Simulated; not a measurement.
These are the eigenvalues of the occupied orbitals of an atom or ion with whole-number occupations (Ry). Calculated with a radial shooting solver on a logarithmic mesh with Libxc functionals: Dirac Kohn-Sham, PBE, spin-unpolarised, spherical densities, finite nucleus; Fermi nuclear charge, rms radius of each element as measured or else 0.836 A^(1/3) + 0.57 fm.

| orbital | eigenvalue |
|---|---|
| 1s1/2 | -8726.876 |
| 2s1/2 | -1636.746 |
| 2p1/2 | -1580.590 |
| 2p3/2 | -1283.759 |
| 3s1/2 | -414.7098 |
| 3p1/2 | -388.7666 |
| 3p3/2 | -320.1828 |
| 3d3/2 | -278.6026 |
| 3d5/2 | -264.7656 |
| 4s1/2 | -106.4093 |
| 4p1/2 | -94.60245 |
| 4p3/2 | -76.62481 |
| 4d3/2 | -57.69548 |
| 4d5/2 | -54.39861 |
| 4f5/2 | -29.51217 |
| 4f7/2 | -28.64492 |
| 5s1/2 | -23.80307 |
| 5p1/2 | -19.16945 |
| 5p3/2 | -14.85923 |
| 5d3/2 | -8.03895 |
| 5d5/2 | -7.39698 |
| 6s1/2 | -3.64396 |
| 6p1/2 | -2.29530 |
| 6p3/2 | -1.59159 |
| 5f5/2 | -0.34598 |
| 7s1/2 | -0.31646 |
| 5f7/2 | -0.27513 |
| 6d3/2 | -0.19093 |
| 6d5/2 | -0.15301 |

Which element is it, and in what charge state? The configuration may be excited. Open shells, if any, are shared by 2j + 1.

Answer. Z = 93, neptunium, charge 0: Np in [Rn] 5f4 6d1 7s2. The list shows which subshells hold electrons but not how many an open one holds; the 1s level, -4363.4 hartree, gives Z - s = 93.4 by -(Z - s)^2/2, which with screening and relativity narrows Z to a few neighbours, and the depths of the outer levels then fix element, charge and occupations together.

Cost: the run behind this took 0.26 s of wall time on one thread (processor not recorded).
